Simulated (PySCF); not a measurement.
H5InO, neutral, multiplicity 1. Atoms are numbered in the order given.

```xyz
7

In    -0.3953    -0.0049     0.0000
H     -0.7630     1.6766     0.0000
H     -0.3968    -0.8942    -1.4877
H     -0.3968    -0.8942     1.4877
O      2.0246     0.1293     0.0000
H      2.3639    -0.3425    -0.7706
H      2.3639    -0.3425     0.7706
```
Charge 0, spin multiplicity 1.

The structure is a stationary point at r2SCAN-D4/def2-TZVP. The def2 effective core potentials stand for the cores of In; spin–orbit coupling is left out.

Method: PBE/def2-TZVPD (PySCF).

Mulliken values depend strongly on the basis, most of all with diffuse functions as here. ESP charges are fitted to the potential on shells at 1.4 to 2.0 van der Waals radii. Atomic charges (e):

| atom | ESP fit | Mulliken |
|---|---|---|
| In1 | 0.57 | 0.55 |
| H2 | -0.21 | -0.20 |
| H3 | -0.25 | -0.21 |
| H4 | -0.25 | -0.21 |
| O5 | -0.58 | -0.58 |
| H6 | 0.36 | 0.33 |
| H7 | 0.36 | 0.33 |
